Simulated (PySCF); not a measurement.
How methods differ on the ionisation energy of Cf(69+)

Cf(69+) [Ar] 3d10 4s1 [4s1/2^1, M_J = 1/2] → Cf(70+) [Ar] 3d10, as a difference of total energies. Computed with PySCF 2.14 in an uncontracted even-tempered set (15 s from 14 bohr⁻², ratio 2.8; 14 p from 18 bohr⁻², ratio 2.8; 8 d from 32 bohr⁻², ratio 2.8; 4 f from 69 bohr⁻², ratio 3), with the two-component X2C-1e Hamiltonian. Correlated levels: [Ne] frozen; the 76 highest virtual spinors dropped. "Screened" scales the spin-orbit matrix elements by Boettger's factors to mimic the two-electron term; Breit and QED terms are absent.

| method | ionisation energy (eV) |
| --- | --- |
| GHF (spin-free) | 5495.9 |
| GMP2 (spin-free) | 5497.4 |
| GHF (screened spin-orbit) | 5493.9 |
| GMP2 (screened spin-orbit) | 5495.3 |

Breit and QED terms and the two-electron picture change are absent.

For comparison: 5520 ± 50 eV (theoretical estimate listed by NIST; NIST Atomic Spectra Database, ionization energies).
